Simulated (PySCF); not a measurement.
A side-by-side comparison of computed properties.

First species: o-benzoquinone, C₆H₄O₂.
SMILES with atom numbers: `[O:1]=[C:2]1[CH:3]=[CH:4][CH:5]=[CH:6][C:7]1=[O:8]` (hydrogens: H9 on C3; H10 on C4; H11 on C5; H12 on C6)

Cartesian coordinates in Å at the PBE0-D3(BJ)/def2-SVP level; atoms count from 1:
```
atom  x, y, z in Å
O1     0.2830    2.6148    0.2961
C2     0.1151    1.4267    0.1574
C3    -1.2156    0.7975    0.1518
C4    -1.3415   -0.5368   -0.0017
C5    -0.1868   -1.4140   -0.1686
C6     1.0782   -0.9460   -0.1825
C7     1.3426    0.4936   -0.0264
O8     2.4551    0.9640   -0.0346
H9    -2.0756    1.4595    0.2771
H10   -2.3341   -0.9954   -0.0038
H11   -0.3739   -2.4850   -0.2853
H12    1.9461   -1.5975   -0.3073
```

Second species: C4H5F3S.
Geometry (PBE0-D3(BJ)/def2-SVP, Å), atoms numbered from 1 in this order:
```
atom  x, y, z in Å
F1     1.9789   -1.0919    0.5362
C2     2.1692    0.0503   -0.1246
F3     3.3412   -0.0244   -0.7454
F4     2.2350    1.0167    0.7892
S5     0.8923    0.3673   -1.3665
C6    -0.5024    0.5872   -0.2776
C7    -1.1122   -0.5942    0.4232
C8    -1.8163    0.0214   -0.7403
H9    -0.5219    1.5538    0.2340
H10   -1.5030   -0.4207    1.4292
H11   -0.6331   -1.5649    0.2800
H12   -2.7069    0.6293   -0.5640
H13   -1.8235   -0.5326   -1.6827
```

Levels: CAM-B3LYP/def2-SVPD for dipole moment, HOMO energy, LUMO energy, HOMO–LUMO gap, static isotropic polarisability and electronic spatial extent ⟨r²⟩ about the centre of nuclear charge; TDDFT CAM-B3LYP/def2-SVPD for lowest singlet excitation; TDA CAM-B3LYP/def2-SVPD for lowest triplet excitation (Tamm–Dancoff); ΔSCF CAM-B3LYP/def2-SVPD for vertical ionisation energy; PBE0-D3(BJ)/def2-SVP for rotational constant A and rotational constant C. Geometries: PBE0-D3(BJ)/def2-SVP. All species are isolated and taken at one optimised geometry, non-relativistic unless stated; the electronic structure was computed with PySCF and density fitting.

Dipoles, sizes and rotational constants follow the conformer. The torsions of the flexible species, by atom-mapped SMILES:
- `[F:1][C:2]([F:3])([F:4])[S:5][CH:6]1[CH2:7][CH2:8]1`: F1–C2–S5–C6 66°, C2–S5–C6–C7 -73°

| property | column X | column Y |
| --- | --- | --- |
| dipole moment | 2.66 D | 5.87 D |
| HOMO energy | -8.87 eV | -8.96 eV |
| LUMO energy | 0.96 eV | -2.76 eV |
| HOMO–LUMO gap | 9.83 eV | 6.20 eV |
| lowest singlet excitation | 5.75 eV | 2.10 eV |
| lowest triplet excitation (Tamm–Dancoff) | 5.22 eV | 1.64 eV |
| static isotropic polarisability | 68.6 au | 73.9 au |
| vertical ionisation energy | 9.77 eV | 9.78 eV |
| electronic spatial extent ⟨r²⟩ about the centre of nuclear charge | 1116 bohr² | 806 bohr² |
| rotational constant A | 3.396 GHz | 3.276 GHz |
| rotational constant C | 1.068 GHz | 1.400 GHz |

(1) Which column belongs to which species?

(2) How does each property change from the first species to the second?

Results:

(1) Column X is the second species and column Y the first. The first has 12 atoms and 56 electrons, the second 13 and 72.

(2) dipole moment -3.21 D; HOMO energy +0.09 eV; LUMO energy +3.72 eV; HOMO–LUMO gap +3.63 eV; lowest singlet excitation +3.65 eV; lowest triplet excitation (Tamm–Dancoff) +3.58 eV; static isotropic polarisability -5.3 au; vertical ionisation energy -0.01 eV; electronic spatial extent ⟨r²⟩ about the centre of nuclear charge +310 bohr²; rotational constant A +0.120 GHz; rotational constant C -0.332 GHz.

On the first: The vertical singlet–triplet gap S1 − T1 is 0.46 eV (TDDFT singlet less Tamm–Dancoff triplet; S1: HOMO→LUMO, weight 0.95; T1: HOMO→LUMO, weight 0.93). The ΔSCF ionisation energy exceeds −ε(HOMO) by 0.82 eV with CAM-B3LYP.

On the second: The polarisability is 10.16 Å³ as a volume (1 au = 0.148185 Å³), or 0.95 au for each of the 72 electrons. In wavenumbers S1 is 46400 cm⁻¹ (1 eV = 8065.54 cm⁻¹).

Wall-clock times with 12 to 13 atoms in the input: PBE0-D3(BJ)/def2-SVP geometry optimisation (2 runs), 43 to 54 s each; TDDFT CAM-B3LYP/def2-SVPD (2 runs), 83 s to 1.9 min each. They ran on one thread (processor not recorded). This isn't a like-for-like benchmark.
